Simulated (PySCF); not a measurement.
Task: Give a PBE0-D3(BJ)/def2-SVP geometry of `P[SiH2]C#CC`.

Result: 
```
atom  x, y, z in Å
C1     2.509    0.392   -0.284
C2     1.148    0.082    0.110
C3     0.004   -0.180    0.444
Si4   -1.722   -0.551    0.904
P5    -3.230    0.241   -0.590
H6     2.524    1.025   -1.185
H7     3.037    0.932    0.518
H8     3.075   -0.526   -0.503
H9    -1.915   -2.029    0.995
H10   -2.038    0.061    2.228
H11   -2.504   -0.261   -1.714
H12   -2.613    1.528   -0.654
```

Any rigid rotation of these coordinates is as good. Atoms count from 1 in this order. The 2 C–C bonds span 1.220 Å (C2≡C3, drawn triple) to 1.450 Å (C1–C2, drawn single), a spread of 0.230 Å. P5 (three-coordinate phosphorus) is pyramidal (angles 93.6°, 93.3° and 93.3°, sum 280.1°, 0.87 Å off the plane of its three neighbours). The 5 heavy atoms lie in one plane (0.000 Å rms). Si4 (SiH2 silicon) is distorted tetrahedral (angles from 107.5° to 113.1°).

Bonds between heavy atoms (Å): C1–C2 1.450, C2≡C3 1.220, C3–Si4 1.824, Si4–P5 2.266.

Computed, not measured: PBE0-D3(BJ)/def2-SVP geometry optimisation, gas phase (PySCF 2.14.0).

Point group: near Cs, missed by 0.15 Å at most; the miss may be what the optimiser left on a soft mode. Whether it is a minimum is left open (no frequencies). The numbers are those of one conformer (C3–Si4–P5–H 47° and -47°).

Cost: the PBE0-D3(BJ)/def2-SVP geometry optimisation behind this (12 atoms in its input) took 39 s on one thread of Arm Neoverse N1, with a peak memory of 0.46 GiB. The host was shared with other jobs.
